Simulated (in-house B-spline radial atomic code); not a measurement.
RPA and G0W0 on wB97X: the californium ion Cf⁵⁺

Configuration [Rn] 5f7, highest spin, mean-field start wB97X. Computed with a B-spline radial code for spherical atoms: all electrons, scalar-relativistic (spin-free one-electron X2C), finite nucleus, each spin shell either full or empty, empty states to l = 9 with an (l + 1/2)⁻⁴ tail; G0W0 by contour deformation at full frequency.

Without the two-electron picture change, the correlation of inner shells comes somewhat too large for so heavy an element.

Command:
```bash
python run_gw.py task.json out
```
Settings (radii: box in bohr, nucleus in fm):
```
Z                        98
electrons                93
configuration            [Rn] 5f7
hamiltonian              x2c
method                   wb97x
lmax                     9
rms_radius               5.84348
spin_polarised           True
box_radius               10.43
intervals                66
```

Cost of the run: 12 s on 1 thread of Arm Neoverse V2, on a shared host.

Energies (hartree):

```tsv
term	value
mean-field total	-32953.39189
Hartree-Fock functional on these orbitals	-32942.15552
direct second order	-9.6776
second-order exchange	2.389
SOSEX correction	2.2679
```

Q: What is the RPA correlation energy, and what remains with SOSEX?

A: RPA gives -8.6285 hartree (-2.52 eV per electron); RPA + SOSEX gives -6.3606, and the second-order doubles -7.2886 hartree (no singles). SOSEX takes back 26 % of the RPA value.

Quasi-particle levels (eV):

| level | occupied | mean field | Σx - vxc | Σc | QP weight | G0W0 |
| --- | --- | --- | --- | --- | --- | --- |
| 5f up | yes | -73.07 | -4.65 | ? | ? | ? |
| 6p down | yes | -83.29 | -1.77 | -1.41 | 0.962 | -86.47 |
| 6p up | yes | -86.46 | -3.36 | -0.21 | 0.928 | -90.03 |
| 5f down | no | -57.15 | 9.06 | -6.00 | 0.953 | -54.09 |

G0W0 = mean field + (Σx - vxc) + Σc, with Σc (partial-wave tail included) taken at the quasi-particle energy. Only the outer levels were computed. Levels of low weight are left out.

Q: Where does G0W0 put 5f up?

A: At -77.32 eV, with Σc = 0.41 eV and a quasi-particle weight of 0.952. The tabulated removal energy is 75 ± 2 eV (NIST, tabulated theory); the calculation leaves out spin-orbit coupling, Breit and QED terms, and what these don't explain is the method's own error.
